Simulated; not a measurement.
Sb3+, 48 electrons, occupied as [Kr] 4d10 5s2. Calculated with a radial shooting solver on a logarithmic mesh with Libxc functionals: scalar-relativistic Kohn-Sham, LDA (Slater exchange, Perdew-Wang correlation), spin-unpolarised, spherical densities, finite nucleus; Fermi nuclear charge, rms radius 4.6802 fm.

Unscreened Slater integrals over Kohn-Sham orbitals (eV).

\begin{tabular}{lr}
integral & value \\ \hline
F0(5s,5s) & 12.161 \\
F0(5s,4d) & 14.745 \\
G2(5s,4d) & 2.0506 \\
F0(5s,4p) & 15.116 \\
G1(5s,4p) & 1.0900 \\
F0(5s,4s) & 15.245 \\
G0(5s,4s) & 0.74244 \\
F0(4d,4d) & 24.090 \\
F2(4d,4d) & 12.116 \\
F4(4d,4d) & 7.9950 \\
F0(4d,4p) & 26.116 \\
F2(4d,4p) & 13.146 \\
G1(4d,4p) & 16.708 \\
G3(4d,4p) & 10.296 \\
F0(4d,4s) & 26.883 \\
G2(4d,4s) & 12.612 \\
F0(4p,4p) & 28.737 \\
F2(4p,4p) & 15.050 \\
F0(4p,4s) & 29.763 \\
G1(4p,4s) & 20.213 \\
F0(4s,4s) & 30.923 \\
\end{tabular}

Run time: the run behind this took 0.13 s of wall time on one thread (processor not recorded).
